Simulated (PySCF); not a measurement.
# NMR parameters of SnCl3(pyrrolidide)

SnCl3(pyrrolidide), C4H8Cl3NSn, point group C1.

Bonds: Sn1-Cl2, Sn1-Cl3, Sn1-Cl4, Sn1-N5, N5-C6, N5-C9, C6-C7, C7-C8, C8-C9. C6 carries H10, H11; C7 carries H12, H13; C8 carries H14, H15; C9 carries H16, H17.

GIAO calculations in PySCF on the PBE0-D3(BJ)/def2-SVP structure: isolated species, scalar relativity only through the core potential, equivalent atoms averaged; basis pcSseg-1 (def2-TZVP on Sn).

Task: Give the isotropic shieldings (ppm) with PBE0, wB97X-D.

Result: 
```json
{"atoms": "Cl2/Cl3/Cl4", "environment": "chlorine bonded to Sn", "PBE0": "848", "wB97X-D": "867"}
{"atoms": "N5", "environment": "nitrogen bonded to 2 C, Sn", "PBE0": "137.9", "wB97X-D": "150.3"}
{"atoms": "C6/C9", "environment": "carbon bonded to C, N, 2 H", "PBE0": "129.5", "wB97X-D": "130.5"}
{"atoms": "C7/C8", "environment": "carbon bonded to 2 C, 2 H", "PBE0": "156.7", "wB97X-D": "157.0"}
{"atoms": "H10/H11/H16/H17", "environment": "hydrogen on a carbon bonded to C, N", "PBE0": "28.10", "wB97X-D": "28.30"}
{"atoms": "H12/H13/H14/H15", "environment": "hydrogen on a carbon bonded to 2 C", "PBE0": "29.61", "wB97X-D": "29.74"}
{"atoms": "HOMO–LUMO gap (eV)", "environment": "–", "PBE0": "4.68", "wB97X-D": "8.18"}
```

Task: And the chemical shifts, against references computed in the same way?

Result: 
```
          atoms  nucleus, reference   PBE0  wB97X-D
    Cl2/Cl3/Cl4           35Cl, HCl     95       72
             N5            15N, NH3  127.7    113.7
          C6/C9            13C, TMS   54.9     54.0
          C7/C8            13C, TMS   27.7     27.5
H10/H11/H16/H17             1H, TMS   3.17     3.08
H12/H13/H14/H15             1H, TMS   1.65     1.64
```

Task: Which part of the shielding of Cl2/Cl3/Cl4 depends on the functional?

Result: Diamagnetic: PBE0 1148, wB97X-D 1148 ppm; paramagnetic: PBE0 -300, wB97X-D -281 ppm. The diamagnetic part, set mainly by inner electrons, hardly moves; the paramagnetic part goes with low-lying magnetically allowed excitations and carries the spread.

Sn is described by an effective core potential, so it has no shielding of its own here; spin–orbit effects on the atoms bonded to it, which can be large, are absent, and the values of these neighbours are rough. The averaged Cl atoms aren't alike in the static structure (σ from 819 to 884 ppm); the average presumes fast exchange among these sites. Experimental scales use liquid or dissolved standards, which lie at an offset from isolated NH3 (liquid NH3: subtract about 20 ppm).

Wall times with 17 atoms in the input: wB97X-D/pcSseg-1 Sn:def2-TZVP NMR shielding, 3.8 min; PBE0/pcSseg-1 Sn:def2-TZVP NMR shielding, 3.8 min. They ran on one thread of Intel Xeon at 2.5 GHz. The times give a sense of scale, and aren't a controlled comparison. The hosts were shared, so the times are rough.
